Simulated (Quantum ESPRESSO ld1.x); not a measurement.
Values are calculated unless marked as measured or tabulated.
Po29+, configuration [Kr] 4d10 4f9 (the NIST ground configuration).

Code: ld1.x of Quantum ESPRESSO 7.5. Model: Dirac Kohn-Sham, BLYP, spin-unpolarised, spherical densities, point nucleus; open shells are shared between the two j in proportion to 2j + 1.

Energy parts (hartree):
part                     energy
total                 -21846.17
kinetic                25738.05
electron-nucleus      -53601.56
Hartree                 6389.07
exchange-correlation    -371.72

Orbitals (lengths in bohr, moments of r in powers of bohr):
orbital,occ.,eigenvalue (hartree),<r>
1s1/2,2,-3456.77,0.01553
2s1/2,2,-651.364,0.06463
2p1/2,2,-627.407,0.05290
2p3/2,4,-537.048,0.06207
3s1/2,2,-183.572,0.1677
3p1/2,2,-172.783,0.1583
3p3/2,4,-152.387,0.1749
3d3/2,4,-134.851,0.1516
3d5/2,6,-130.540,0.1566
4s1/2,2,-66.7345,0.3608
4p1/2,2,-61.9971,0.3597
4p3/2,4,-56.5546,0.3902
4d3/2,4,-48.8802,0.3861
4d5/2,6,-47.8156,0.3950
4f5/2,3.85714,-37.9577,0.3780
4f7/2,5.14286,-37.6792,0.3820
5s1/2,0,-33.0176,0.6854
5p1/2,0,-30.9944,0.7002
5p3/2,0,-29.2048,0.7448

The highest occupied level is 4f7/2 at -1025.3 eV. The density falls to 0.001 e/bohr^3 at r = 1.20 bohr.

Run time: the calculation behind this took 1.1 s of wall time on one thread (processor not recorded).
